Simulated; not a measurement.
All numbers were calculated with an electronic-structure code.

Basis-set series for `C#C[SiH]Cl` radical. Total charge 0; spin multiplicity 2. All single points use the PBE0-D4/def2-TZVP geometry.

```xyz
6

C     0.523    0.669    1.553
C     0.172    0.319    0.450
Si   -0.419   -0.019   -1.220
Cl   -1.816   -1.519   -1.201
H     0.839    0.962    2.528
H     0.701   -0.411   -2.111
```

| functional | basis | functions | energy (Eh) | HOMO (eV) | LUMO (eV) |
| --- | --- | --- | --- | --- | --- |
| PBE0-D4 | def2-SVP | 74 | -826.38241 | -6.31 | -2.84 |
| PBE0-D4 | def2-TZVPP | 174 | -826.73224 | -6.39 | -2.88 |
| ωB97M-V | def2-SVP | 74 | -826.67291 | -8.00 | -1.14 |
| ωB97M-V | def2-TZVPP | 174 | -827.02456 | -8.11 | -1.24 |

Question: Give the rows for def2-QZVPP. (An estimate is asked.)

Answer: The calculation gave: 
| functional | basis | functions | energy (Eh) | HOMO (eV) | LUMO (eV) |
| --- | --- | --- | --- | --- | --- |
| PBE0-D4 | def2-QZVPP | 314 | -826.75964 | -6.42 | -2.90 |
| ωB97M-V | def2-QZVPP | 314 | -827.05018 | -8.14 | -1.29 |

HOMO and LUMO are taken over both spins.

Wall-clock times of runs on this molecule (6 atoms): PBE0-D4/def2-SVP single point, 3.4 s; PBE0-D4/def2-QZVPP single point, 23 s; wB97M-V/def2-TZVPP single point, 28 s; PBE0-D4/def2-TZVP vibrational analysis, 2.8 min. They ran on 2 threads (processor not recorded). The program was a development build.
